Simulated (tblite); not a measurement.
Record of a relaxation.

Compound: C₆H₁₄Si₂.
SMILES with atom numbers: `[CH3:1][CH:2]([CH3:3])[C@@H:4]1[CH:5]=[CH:6][SiH2:7][SiH2:8]1` (hydrogens: H9, H10, H11 on C1; H12 on C2; H13, H14, H15 on C3; H16 on C4; H17 on C5; H18 on C6; H19, H20 on Si7; H21, H22 on Si8)

Computed with GFN2-xTB (tblite), gas phase: L-BFGS steps from a force-field or distance-geometry start until the largest atomic force falls under 0.01 eV/Å. 4 of its 151 geometries are shown.

Step 0: E = -635.8284 eV, largest atomic force 3.799 eV/Å
```
atom  x, y, z in Å  |  force x, y, z in eV/Å
C1     -2.081    1.222    0.348   -1.943   0.399   0.207
C2     -1.296   -0.049    0.458   -0.161  -0.262   1.484
C3     -1.759   -1.044   -0.539   -1.563  -1.097  -1.483
C4      0.177    0.243    0.413   -0.469   0.140   2.502
C5      0.651    0.879   -0.775   -2.463   1.871  -2.206
C6      1.879    0.804   -1.170    2.610   0.731  -1.894
Si7     3.019   -0.171   -0.108    0.616  -1.046   0.392
Si8     1.236   -1.259    0.799    1.131  -0.365   0.418
H9     -2.125    1.615   -0.688    0.153  -0.079   0.783
H10    -3.148    0.984    0.657    1.003   0.533  -0.394
H11    -1.675    1.944    1.065   -0.259   0.107  -0.437
H12    -1.534   -0.476    1.485    0.387   0.307  -0.803
H13    -1.178   -1.971   -0.599    0.066   0.432   0.063
H14    -2.785   -1.375   -0.241    0.560   0.249  -0.362
H15    -1.858   -0.627   -1.580    0.287  -0.294   0.968
H16     0.382    0.962    1.283   -0.211  -0.608  -0.747
H17    -0.085    1.483   -1.414    0.789  -0.846   0.913
H18     2.263    1.290   -2.089   -0.519  -0.142   0.600
H19     3.734    0.595    0.897    0.327   0.233  -0.048
H20     3.850   -1.111   -0.856    0.315   0.236  -0.107
H21     1.419   -1.485    2.232   -0.403  -0.175   0.035
H22     0.902   -2.433    0.021   -0.256  -0.327   0.115
```

Step 50: E = -636.6197 eV, largest atomic force 0.064 eV/Å
```
atom  x, y, z in Å  |  force x, y, z in eV/Å
C1     -2.196    1.185    0.478   -0.003  -0.019  -0.015
C2     -1.356   -0.097    0.474    0.007   0.023   0.016
C3     -1.751   -1.004   -0.690    0.023   0.032   0.034
C4      0.146    0.220    0.471   -0.001   0.058  -0.026
C5      0.629    0.847   -0.801    0.031  -0.001  -0.023
C6      1.894    0.776   -1.210    0.031  -0.012  -0.015
Si7     3.094   -0.271   -0.205   -0.005  -0.009  -0.016
Si8     1.343   -1.213    0.964   -0.017   0.030   0.000
H9     -2.090    1.732   -0.456    0.012  -0.015  -0.011
H10    -3.251    0.949    0.607    0.010  -0.008   0.008
H11    -1.888    1.839    1.292   -0.032  -0.027  -0.018
H12    -1.571   -0.626    1.411   -0.022  -0.027  -0.010
H13    -1.302   -1.988   -0.577    0.001   0.003  -0.007
H14    -2.832   -1.121   -0.730   -0.003  -0.024   0.022
H15    -1.419   -0.589   -1.638    0.002   0.036  -0.004
H16     0.298    0.983    1.249   -0.024   0.003   0.033
H17    -0.101    1.411   -1.372    0.022   0.010   0.024
H18     2.196    1.303   -2.105   -0.018  -0.002  -0.011
H19     4.009    0.586    0.565    0.000  -0.022  -0.001
H20     3.937   -1.109   -1.066   -0.016   0.006  -0.018
H21     1.389   -1.290    2.428   -0.010  -0.008   0.032
H22     0.812   -2.503    0.509    0.011  -0.025   0.006
```

Step 100: E = -636.6775 eV, largest atomic force 0.040 eV/Å
```
atom  x, y, z in Å  |  force x, y, z in eV/Å
C1     -2.337    1.010    0.465   -0.001   0.001  -0.010
C2     -1.310   -0.121    0.424   -0.005   0.009   0.017
C3     -1.425   -0.902   -0.882   -0.003   0.003   0.023
C4      0.127    0.395    0.637    0.005   0.002   0.004
C5      0.666    1.058   -0.595    0.002   0.020   0.000
C6      1.820    0.749   -1.177   -0.011   0.006   0.000
Si7     2.889   -0.604   -0.419    0.007   0.010  -0.004
Si8     1.343   -0.972    1.244   -0.005  -0.028   0.028
H9     -2.150    1.741   -0.319   -0.007  -0.011  -0.013
H10    -3.340    0.610    0.323   -0.014   0.013  -0.007
H11    -2.307    1.522    1.425    0.002   0.000  -0.002
H12    -1.540   -0.802    1.251   -0.013   0.001   0.004
H13    -0.660   -1.672   -0.937   -0.005  -0.015   0.005
H14    -2.402   -1.376   -0.953    0.002  -0.008  -0.012
H15    -1.304   -0.240   -1.737    0.012   0.000  -0.006
H16     0.067    1.171    1.412    0.005  -0.005   0.004
H17     0.044    1.847   -1.008   -0.012   0.011   0.001
H18     2.121    1.290   -2.064    0.017  -0.002   0.002
H19     4.196   -0.059   -0.029    0.008  -0.009  -0.003
H20     3.152   -1.675   -1.390   -0.003   0.004  -0.007
H21     1.692   -0.686    2.644    0.014   0.003  -0.022
H22     0.646   -2.264    1.284    0.007  -0.004  -0.002
```

Step 150: E = -636.6943 eV, largest atomic force 0.009 eV/Å
```
atom  x, y, z in Å  |  force x, y, z in eV/Å
C1     -2.336    0.977    0.288    0.003   0.003  -0.003
C2     -1.289   -0.130    0.429   -0.001   0.000   0.000
C3     -1.256   -0.981   -0.836    0.001   0.004  -0.003
C4      0.108    0.431    0.765   -0.003  -0.002   0.000
C5      0.672    1.219   -0.382   -0.002  -0.002   0.004
C6      1.750    0.867   -1.076    0.000  -0.004  -0.006
Si7     2.681   -0.695   -0.582    0.002   0.002   0.002
Si8     1.355   -0.946    1.284   -0.003   0.005   0.005
H9     -2.138    1.590   -0.588   -0.001   0.003  -0.006
H10    -3.329    0.544    0.179    0.001  -0.001  -0.004
H11    -2.340    1.620    1.166    0.000   0.000   0.006
H12    -1.593   -0.767    1.268    0.000   0.000   0.006
H13    -0.558   -1.809   -0.729   -0.006   0.006  -0.004
H14    -2.244   -1.387   -1.045    0.003  -0.001   0.003
H15    -0.944   -0.381   -1.688    0.001  -0.005  -0.006
H16    -0.033    1.130    1.599    0.003  -0.006   0.003
H17     0.132    2.127   -0.634    0.002   0.000   0.004
H18     2.075    1.491   -1.898   -0.004   0.000  -0.002
H19     4.107   -0.402   -0.389    0.002   0.002  -0.001
H20     2.604   -1.706   -1.647   -0.003   0.001   0.008
H21     1.932   -0.572    2.584    0.000  -0.002  -0.009
H22     0.635   -2.202    1.529    0.005  -0.003   0.002
```

Task: Summarise the path.

Result: The energy falls by 83.55 kJ/mol from step 0 to step 150; nine tenths of that is first reached at step 39. It falls at every step. The largest force goes from 3.799 to 0.009 eV/Å. Among the bonds C4–C5 changes most, from 1.429 to 1.501 Å; the atoms move by 0.846 Å rms after alignment.

Task: Follow the three bonds and two angles with the largest change from start to end.

Result: 
```tsv
step	E above end (kJ/mol)	largest force (eV/Å)	C4–C5 (Å)	C5–H17 (Å)	C4–Si8 (Å)	H21–Si8–H22 (°)	Si7–Si8–H22 (°)
0	83.55	3.799	1.429	1.146	1.878	115.5	110.7
7	19.25	0.252	1.505	1.087	1.937	110.0	114.6
13	13.05	0.184	1.498	1.084	1.936	104.6	116.1
20	11.71	0.085	1.499	1.084	1.936	105.3	115.7
26	10.62	0.146	1.497	1.082	1.929	106.3	115.5
33	9.28	0.106	1.501	1.086	1.934	105.7	115.3
39	8.32	0.066	1.499	1.084	1.934	105.5	115.6
46	7.56	0.073	1.497	1.084	1.931	105.7	117.3
52	7.07	0.058	1.499	1.084	1.929	105.9	118.6
59	6.48	0.089	1.503	1.085	1.929	105.2	118.5
65	5.81	0.061	1.500	1.086	1.932	104.7	117.5
72	4.74	0.101	1.499	1.084	1.928	105.8	117.1
78	3.47	0.108	1.500	1.087	1.926	106.2	117.0
85	2.41	0.094	1.500	1.087	1.931	105.3	117.8
91	1.90	0.049	1.502	1.086	1.930	104.8	117.8
98	1.67	0.041	1.500	1.086	1.929	105.1	118.3
104	1.54	0.043	1.500	1.086	1.928	105.4	119.2
111	1.37	0.032	1.501	1.087	1.929	105.2	119.8
117	1.13	0.043	1.501	1.086	1.929	105.5	119.8
124	0.84	0.046	1.501	1.085	1.932	105.4	120.8
130	0.50	0.050	1.501	1.087	1.931	105.1	121.0
137	0.17	0.047	1.500	1.087	1.928	105.1	121.7
143	0.05	0.023	1.500	1.086	1.928	105.0	121.4
150	0.00	0.009	1.501	1.086	1.929	105.2	120.7
```

What follows is the cost of the whole relaxation. The run took 1.3 s of wall time on an Arm Neoverse V2 with one thread (shared host).
